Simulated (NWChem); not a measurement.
```
                      SMILES  formula  geometry optimised at
-  -------------------------  -------  ---------------------
A                  B(C)(Cl)I  CH3BClI          PBE0/def2-SVP
B         [OH][In]([Cl])[Cl]  InHOCl2          PBE0/def2-SVP
C  [NH2][Sn]([OH])([OH])[OH]  SnNH5O3          PBE0/def2-SVP
D             [Cl][MoH4][Cl]  MoH4Cl2          PBE0/def2-SVP
```

Problem. Rank by dipole moment, lowest first, as NWChem gives it at B3LYP/STO-3G, non-relativistic. Flexible species stand in one conformer each, which need not be the lowest.

Solution. C (0.28 D), D (0.76 D), A (1.57 D), B (3.02 D)
